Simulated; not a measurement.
Redistribution: C2Cl3F3 + C3H4F2 → C2Cl2F4 + C3H4ClF

Species: C2Cl3F3 (1,1,2-trichlorotrifluoroethane) `FC(F)(Cl)C(F)(Cl)Cl`, singlet; C3H4F2 `C/C(F)=C/F`, singlet; C2Cl2F4 (dichlorotetrafluoroethane) `FC(F)(Cl)C(F)(F)Cl`, singlet; C3H4ClF `C/C(Cl)=C/F`, singlet. The partners trade Cl for F; both sit on C, so the bond types are kept.

Shapes, held fixed at every level: PBE0-D4/def2-TZVP. Flexible molecules stand in one conformer, not always the lowest. Programs: an electronic-structure code. Electronic energies: no zero-point or thermal term.

```
               level                    kind  ΔE (kJ/mol)  less CCSD(T)/CBS estimate
       HF/def2-TZVPP            Hartree–Fock        -52.4                      -11.2
 B3LYP-D4/def2-TZVPP           global hybrid        -40.7                       +0.5
  wB97M-V/def2-TZVPP  range-separated hybrid        -41.9                       -0.7
  wB97X-V/def2-TZVPP  range-separated hybrid        -42.7                       -1.5
      MP2/def2-TZVPP     perturbation theory        -45.3                       -4.1
     CCSD/def2-TZVPP   coupled cluster or CI        -45.7                       -4.5
CCSD(T)/CBS estimate   coupled cluster or CI        -41.2                        0.0
```

The highest level, CCSD(T)/CBS estimate, gives ΔE = -41.2 kJ/mol; the levels span -52.4 to -40.7. The column of differences is taken from that level and isn't an error. No measured value is set beside it here. The CBS estimate extrapolates MP2 from def2-TZVPP and def2-QZVPP and adds CCSD(T) − MP2 in the triple-zeta set, cores frozen.

Timing: 18 of the runs behind this (inputs of 8 to 9 atoms) took 3.3 s to 2 min of wall time each (median 7.3 s), on 2 threads of AMD EPYC 7R13 (where recorded), plus one NVIDIA H100 GPU for 7 of the runs. Some hosts and some GPUs were shared with other jobs. The program was a development build.
